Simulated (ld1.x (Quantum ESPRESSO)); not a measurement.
Before and after: TM potential for Po (Z = 84)

```
Element                 : polonium (Po)
Generator               : ld1.x (Quantum ESPRESSO) 7.5
Type                    : norm-conserving Troullier–Martins (Kleinman–Bylander form)
Functional              : LDA (PZ)
Relativity              : scalar-relativistic
Frozen core             : [Xe] 4f14
Valence charge          : 16
Reference configuration : 5d10 6s2 6p2 (charge +2)
Partial waves           : 6s (bound): rc 1.50 bohr; 6p (bound): rc 1.60 bohr; 5d (bound): rc 1.00 bohr
Local potential         : the d channel
Core correction         : Bessel-smoothed model core, default radius (core density twice the valence density)
```

All-electron outer shells of the reference configuration (LDA (PZ), scalar-relativistic, ld1.x):

| shell | level (eV) | outermost node (bohr) | outermost maximum (bohr) |
| --- | --- | --- | --- |
| 5p | -124.69 | 0.47 | 0.83 |
| 5d | -51.63 | 0.50 | 0.99 |
| 6s | -34.35 | 0.95 | 1.77 |
| 6p | -21.48 | 1.10 | 2.16 |

Change: wave 5d (bound): rc 1.00 bohr becomes 5d (bound): rc 0.88 bohr.

Cutoffs: the cutoffs (Ry, on a coarse ladder) from which the occupation-weighted sum of valence levels, in a spherical-Bessel basis at the reference potential, stays within 10 and 1 mRy of its value at 400 Ry; they do not see the model core or the augmentation charge, which bear on the density cutoff. Errors are all-electron minus pseudo energies relative to the spin-unpolarised reference configuration.

Question: What does the change do?

Answer: Both files keep a bound ghost (p, s); of the 9 tests that both files solve, the error grows in 0 and shrinks in 9 by more than 15 % and 0.3 meV (median size 63.5 → 14.9 meV); the range in which the s phases agree narrows (upper end 3.8 → -1.3). Less of the atom is replaced, so other configurations are described better.

```csv
quantity,base,changed
"cutoff, loose",140 Ry,300 Ry
"cutoff, tight",260 Ry,over 300 Ry
loose cutoff by channel (10 mRy a level),"s 40 Ry, p 80 Ry, d 50 Ry","s 40 Ry, p 80 Ry, d 180 Ry"
bound ghosts,"s, p","s, p"
"error for 5d10 6s2 6p4, meV [ΔE -26.72 eV]",-101,+19
"error for 5d10 6s2 6p3, meV [ΔE -17.28 eV]",-18,+10
"error for 5d10 6s2 6p1, meV [ΔE 25.87 eV]",-26,-10
"error for 5d10 6s1 6p5, meV [ΔE -15.16 eV]",-63,+5.7
"error for 5d10 6s2 6p3.5, meV [ΔE -22.93 eV]",-51,+15
"error for 5d10 6s2 6p4.3, meV [ΔE -28.16 eV]",-135,+21
"error for 5d9 6s2 6p5, meV [ΔE 2.57 eV]",-192,-70
"error for 5d10 6s2 6p2 (spin-polarised), meV [ΔE -0.63 eV]",-2.3,+0.2
"error for 5d10 6s2 6p4 (spin-polarised), meV [ΔE -27.16 eV]",-122,+20
s: phases at 1.76 bohr within 0.05 rad from the reference energy up to (Ry; the scan ends near 5),3.8,-1.3
p: phases at 1.76 bohr within 0.05 rad from the reference energy up to (Ry; the scan ends near 5),-0.7,-0.2
d: phases at 1.76 bohr within 0.05 rad from the reference energy up to (Ry; the scan ends near 5),3.3,2.7
```

 A true bound ghost makes a file unfit for plane-wave use even where its test errors are small: the radial tests pick states by their node count and pass the ghost by.

The phases are scanned on a grid, which can step over a narrow ghost, so a range of agreement may be shorter than given.

Timing: of two timed runs behind this, the shorter took 1.7 s of wall time and the longer 1.8 s, on one thread (processor not recorded).
